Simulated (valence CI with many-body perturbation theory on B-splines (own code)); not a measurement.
# Fm XIX: calculated level list

Calculated by valence CI with perturbative core correlation (CI+MBPT): four valence electrons over a frozen Dirac-Fock core [Xe] 4f14 5d10, a basis of 7 s, 7 p, 7 d, 7 f, 4 g, 2 h functions for each j, with the one-electron correlation potential Σ1, the two-electron term Σ2, the three-electron term Σ3, Breit, model QED; selected CI, second order for the rest, scaled by the run's own slope (own B-spline code, finite nucleus).

No measured spectrum was set against this ion. As an estimate, terms of the open shell hold to a few per cent of their energy, and close levels can change places; configurations with another count of f electrons can be misplaced by thousands of cm⁻¹.

Levels 136 to 180 of 214, with energies above the lowest level, (5f5/2^2 6s^2) J=4. "Leading %" is the weight of the configuration and term that name the level; weights of strongly mixed levels are sums over their largest components and can fall short. In the jj column 3d3/2^4 stands for four electrons in 3d with j = 3/2. Lifetimes count E1, E2, E3, M1 and M2 decay at the calculated energies, and are blank where another channel may lead or the interval is too uncertain; long ones can be off by a factor of two.

| No. | Configuration | Term | J | E (cm⁻¹) | Leading % | Lifetime | g | Leading jj |
| --- | --- | --- | --- | --- | --- | --- | --- | --- |
| 136 | 5f2.6s.6p | 3D° | 3 | 315910 | 38 | 271 ps | 1.143 | 5f7/2^2 6s 6p1/2 (87 %) |
| 137 | 5f2.6s.6p | 3I° | 5 | 316120 | 29 | 293 ps | 1.007 | 5f7/2^2 6s 6p1/2 (72 %) |
| 138 | 5f3.6s | 3F° | 2 | 316150 | 24 | 292 ps | 0.709 | 5f5/2 6s 6p1/2^2 (57 %) |
| 139 | 5f2.6s.6p | 3G° | 4 | 317290 | 22 | 351 ps | 1.081 | 5f7/2^2 6s 6p1/2 (74 %) |
| 140 | 5f2.6s.6p | 3D° | 1 | 318040 | 52 | 264 ps | 0.879 | 5f5/2 5f7/2 6s 6p1/2 (78 %) |
| 141 | 5f3.6s | 3F° | 3 | 318310 | 23 | 366 ps | 1.096 | 5f5/2 6s 6p1/2^2 (41 %) |
| 142 | 5f.6s2.6p | 3F | 2 | 320120 | 47 | 667 ns | 0.907 | 5f5/2 6s^2 6p3/2 (98 %) |
| 143 | 5f2.6s.6p | 1I° | 6 | 321120 | 27 | 244 ps | 1.025 | 5f7/2^2 6s 6p1/2 (72 %) |
| 144 | 5f3.6s | 3F° | 4 | 322740 | 46 | 1.41 ns | 1.163 | 5f7/2^3 6s (51 %) |
| 145 | 5f.6s2.6p | 3G | 4 | 323680 | 56 | 664 ns | 1.082 | 5f5/2 6s^2 6p3/2 (88 %) |
| 146 | 5f3.6s | 3F° | 3 | 328230 | 29 | 486 ps | 1.073 | 5f7/2^3 6s (40 %) |
| 147 | 5f.6s2.6p | 3D | 1 | 328310 | 99 | 559 ns | 0.497 | 5f5/2 6s^2 6p3/2 (99 %) |
| 148 | 5f2.6s.6p | 3F° | 3 | 331150 | 19 | 267 ps | 1.172 | 5f7/2^2 6s 6p1/2 (63 %) |
| 149 | 5f3.6s | 3F° | 2 | 331690 | 68 | 493 ps | 0.666 | 5f5/2 5f7/2^2 6s (55 %) |
| 150 | 5f2.6s.6p | 3D° | 2 | 334980 | 31 | 318 ps | 1.101 | 5f7/2^2 6s 6p1/2 (75 %) |
| 151 | 5f2.6s.6p | 3P° | 1 | 336720 | 36 | 229 ps | 1.410 | 5f7/2^2 6s 6p1/2 (78 %) |
| 152 | 5f3.6s | 1F° | 3 | 337600 | 51 | 644 ps | 1.042 | 5f5/2 5f7/2^2 6s (58 %) |
| 153 | 5f.6s2.6p | 3D | 3 | 342870 | 46 | 749 ns | 1.164 | 5f7/2 6s^2 6p3/2 (98 %) |
| 154 | 5f.6s2.6p | 3G | 5 | 345040 | 99 | 663 ns | 1.199 | 5f7/2 6s^2 6p3/2 (99 %) |
| 155 | 5f.6s2.6p | 3F | 4 | 345430 | 50 | 659 ns | 1.126 | 5f7/2 6s^2 6p3/2 (88 %) |
| 156 | 5f2.6s.6p | 3P° | 0 | 349030 | 87 | 8.18 ns |  | 5f7/2^2 6s 6p1/2 (88 %) |
| 157 | 5f.6s.6p2 | 3F° | 4 | 355530 | 23 | 191 ps | 1.269 | 5f7/2 6s 6p1/2^2 (80 %) |
| 158 | 5f.6s2.6p | 1D | 2 | 356920 | 51 | 666 ns | 1.063 | 5f7/2 6s^2 6p3/2 (91 %) |
| 159 | 5f.6s.6p2 | 3G° | 3 | 365620 | 22 | 154 ps | 1.000 | 5f7/2 6s 6p1/2^2 (77 %) |
| 160 | 5f2.6s.6p | 3P° | 1 | 366440 | 61 | 267 ps | 1.331 | 5f7/2^2 6s 6p1/2 (88 %) |
| 161 | 6s2.6p2 | 3P | 1 | 380930 | 99 | 564 ns | 1.500 | 6s^2 6p1/2 6p3/2 (99 %) |
| 162 | 6s2.6p2 | 1D | 2 | 396540 | 56 | 428 ns | 1.169 | 6s^2 6p1/2 6p3/2 (90 %) |
| 163 | 5f4 | 5I | 4 | 398450 | 63 | 32.9 ns | 0.694 | 5f5/2^4 (77 %) |
| 164 | 5f4 | 3F | 2 | 411940 | 32 | 3.05 ns | 0.856 | 5f5/2^4 (86 %) |
| 165 | 5f4 | 5I | 5 | 414310 | 83 | 93.4 ns | 0.923 | 5f5/2^3 5f7/2 (87 %) |
| 166 | 5f4 | 5I | 6 | 424410 | 67 | 66.7 ns | 1.023 | 5f5/2^3 5f7/2 (61 %) |
| 167 | 5f4 | 3G | 4 | 425340 | 25 | 8.06 ns | 0.994 | 5f5/2^3 5f7/2 (73 %) |
| 168 | 5f4 | 5F | 1 | 425660 | 68 | 10.6 ns | 0.184 | 5f5/2^3 5f7/2 (92 %) |
| 169 | 5f4 | 5F | 3 | 429750 | 48 | 7.74 ns | 1.101 | 5f5/2^3 5f7/2 (90 %) |
| 170 | 5f4 | 5I | 7 | 429980 | 36 | 48.3 ns | 1.052 | 5f5/2^3 5f7/2 (72 %) |
| 171 | 5f4 | 5G | 2 | 430970 | 42 | 4.19 ns | 0.710 | 5f5/2^3 5f7/2 (88 %) |
| 172 | 5f4 | 5G | 3 | 432220 | 50 | 4.89 ns | 0.949 | 5f5/2^3 5f7/2 (93 %) |
| 173 | 5f4 | 3K | 8 | 433480 | 30 | 21.4 ns | 1.055 | 5f5/2^3 5f7/2 (83 %) |
| 174 | 5f4 | 5S | 2 | 435870 | 39 | 27.1 ns | 1.527 | 5f5/2^3 5f7/2 (79 %) |
| 175 | 5f3.6p | 5K | 5 | 437400 | 43 | 146 ps | 0.815 | 5f5/2^3 6p1/2 (86 %) |
| 176 | 5f4 | 3G | 5 | 439330 | 27 | 1.16 ns | 1.106 | 5f5/2^3 5f7/2 (61 %) |
| 177 | 5f4 | 3K | 6 | 441940 | 60 | 19.2 ns | 0.936 | 5f5/2^2 5f7/2^2 (70 %) |
| 178 | 5f4 | 3P | 0 | 442570 | 47 | 9.47 ns |  | 5f5/2^4 (83 %) |
| 179 | 5f4 | 5F | 4 | 443590 | 46 | 4.43 ns | 1.208 | 5f5/2^3 5f7/2 (47 %) |
| 180 | 5f4 | 5I | 7 | 445990 | 46 | 40.0 ns | 1.024 | 5f5/2^2 5f7/2^2 (60 %) |

Where two levels of one J and parity lie close, their mixing, g and order are uncertain.

The calculation behind this needed 7.6 min (wall time) on one thread of Intel Xeon at 2.3 GHz. The host was shared, so the time is rough.
